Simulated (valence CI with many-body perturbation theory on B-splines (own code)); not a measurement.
## Forbidden lines of Cn CVII

Calculated by relativistic CI+MBPT: four valence electrons over a frozen Dirac-Fock core [He], radial functions for each j: 11 s, 11 p, 9 d, 7 f, 5 g, 2 h, 1 i, with the one-electron correlation potential Σ1, the two-electron term Σ2, the three-electron term Σ3, Breit, model QED; selected CI, second order for the rest (own B-spline code, finite nucleus).

The last digits are not significant, and no measured levels were compared; by estimate large intervals hold to a few tenths of a per cent, small ones and those within an open d or f shell to about a per cent. Among the levels kept, up to 270 cm⁻¹ of a level comes from second order outside the variational space, and about a tenth of that is noise between levels of different J, which matters for small intervals. The start configuration was taken from a lighter ion of the sequence.

Lines 1 to 27 of 27 in falling wavelength, among levels below 39280 eV, chosen from the decays that carry over 1 % of a level's rate. Wavelengths and rates use the calculated energies. Electric multipoles are in the length gauge, E1 and E2 with the static RPA response of the core. S is in atomic units (e²a₀⁴ for E2 and M2, e²a₀⁶ for E3), for M1 in squared Bohr magnetons. Weak lines are less certain than strong ones. Lines between different terms over intervals too small for the method are left out, as are lines whose strength nearly cancels. The highest levels of a list are the least certain.

Levels are named by their leading jj configuration (3d3/2^4 stands for four electrons in 3d with j = 3/2), which in mixed levels can hold well under half, so a name can repeat and another be missing. Letters in brackets count levels of one name in rising energy.

```csv
λ vac (nm),Upper,Lower,Type,A (s⁻¹),S (a.u.)
0.1106,(2s 2p1/2 2p3/2^2) J=2 [a],(2s 2p1/2^2 2p3/2) J=2,M1,8.26e+12,2.07e+00
0.1105,(2s^2 2p1/2 2p3/2) J=1,(2s^2 2p1/2^2) J=0,M1,7.11e+12,1.07e+00
0.1104,(2s^2 2p1/2 2p3/2) J=2,(2s^2 2p1/2^2) J=0,E2,2.60e+11,1.90e-06
0.1092,(2s^2 2p3/2^2) J=2,(2s^2 2p1/2 2p3/2) J=2,M1,5.47e+12,1.32e+00
0.1092,(2s^2 2p3/2^2) J=2,(2s^2 2p1/2 2p3/2) J=2,E2,4.75e+11,3.29e-06
0.1091,(2s^2 2p3/2^2) J=2,(2s^2 2p1/2 2p3/2) J=1,M1,5.42e+12,1.31e+00
0.1080,(2s^2 2p3/2^2) J=0,(2s^2 2p1/2 2p3/2) J=2,E2,7.10e+11,9.33e-07
0.1080,(2s^2 2p3/2^2) J=0,(2s^2 2p1/2 2p3/2) J=1,M1,1.11e+13,5.20e-01
0.1054,(2s 2p1/2^2 2p3/2) J=2,(2s^2 2p1/2^2) J=0,M2,7.04e+10,4.09e-07
0.06432,(2s 2p1/2^2 3p1/2) J=0,(2s 2p1/2^2 2p3/2) J=1,M1,5.21e+12,5.14e-02
0.06382,(2s^2 2p1/2 3p1/2) J=1,(2s^2 2p1/2 2p3/2) J=2,E2,1.43e+13,4.04e-06
0.06382,(2s^2 2p1/2 3p1/2) J=1,(2s^2 2p1/2 2p3/2) J=2,M1,4.43e+12,1.28e-01
0.06379,(2s^2 2p1/2 3p1/2) J=1,(2s^2 2p1/2 2p3/2) J=1,E2,1.43e+13,4.04e-06
0.06379,(2s^2 2p1/2 3p1/2) J=1,(2s^2 2p1/2 2p3/2) J=1,M1,8.92e+11,2.57e-02
0.06377,(2s 2p1/2^2 3p1/2) J=0,(2s 2p1/2^2 2p3/2) J=2,E2,2.86e+13,2.69e-06
0.06341,(2s^2 2p1/2 3p1/2) J=0,(2s^2 2p1/2 2p3/2) J=2,E2,2.85e+13,2.61e-06
0.06338,(2s^2 2p1/2 3p1/2) J=0,(2s^2 2p1/2 2p3/2) J=1,M1,5.12e+12,4.84e-02
0.05483,(2s 2p1/2^2 3p3/2) J=2,(2s 2p1/2^2 2p3/2) J=1,E2,5.32e+12,1.18e-06
0.05443,(2s 2p1/2^2 3p3/2) J=2,(2s 2p1/2^2 2p3/2) J=2,E2,1.28e+13,2.74e-06
0.05439,(2s^2 2p1/2 3p3/2) J=2,(2s^2 2p1/2 2p3/2) J=2,E2,1.29e+13,2.73e-06
0.05438,(2s^2 2p1/2 3p3/2) J=1,(2s^2 2p1/2 2p3/2) J=2,E2,9.21e+12,1.17e-06
0.05437,(2s^2 2p1/2 3p3/2) J=2,(2s^2 2p1/2 2p3/2) J=1,E2,5.55e+12,1.18e-06
0.05436,(2s^2 2p1/2 3p3/2) J=1,(2s^2 2p1/2 2p3/2) J=1,E2,9.27e+12,1.18e-06
0.03644,(2s^2 2p1/2 3p3/2) J=2,(2s^2 2p1/2^2) J=0,E2,1.84e+13,5.27e-07
0.03644,(2s^2 2p1/2 3p3/2) J=1,(2s^2 2p1/2^2) J=0,M1,5.04e+12,2.71e-02
0.03578,(2s 2p1/2^2 3d3/2) J=2,(2s^2 2p1/2^2) J=0,E2,1.61e+14,4.21e-06
0.03508,(2s 2p1/2^2 3d5/2) J=2,(2s^2 2p1/2^2) J=0,E2,2.60e+14,6.17e-06
```

Run time: the run behind this took 3 min on one thread of Arm Neoverse V1. The host was shared, so the time is rough.
